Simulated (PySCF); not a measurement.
**Rf¹⁰³⁺ (rutherfordium, charge +103) across methods**

1s1, 2S determinant. Calculation: PySCF 2.14, in an even-tempered Gaussian basis (15 s from 430 bohr⁻², ratio 2.2; 7 p from 650 bohr⁻², ratio 2.4; 4 d from 1900 bohr⁻², ratio 2.4; 3 f from 2900 bohr⁻², ratio 2.4; 3 g from 4400 bohr⁻², ratio 2.4); no relativity, point nucleus.

```csv
method,E (hartree),mean ε 1s α (eV),Σ⟨r²⟩ (bohr²),⟨S²⟩
B3LYP,-5407.44,-146625.7,0.0002775,0.750
UHF,-5407.99764,-147159.1,0.0002774,0.750
LDA,-5403.46,-146404.6,0.0002777,0.750
r2SCAN,-5408.00,-146573.9,0.0002774,0.750
PBE0,-5407.49,-146660.5,0.0002775,0.750
B97-3,-5407.71,-146669.2,0.0002775,0.750
```

Problem. Estimate the same row for PBE.

Solution. E (hartree) = -5407.32; mean ε 1s α (eV) = -146494.2; Σ⟨r²⟩ (bohr²) = 0.0002776; ⟨S²⟩ = 0.750.

A non-relativistic calculation at this Z misses sizeable relativistic shifts. For one electron the Hartree and exchange-correlation energies should cancel; what remains is the self-interaction error.
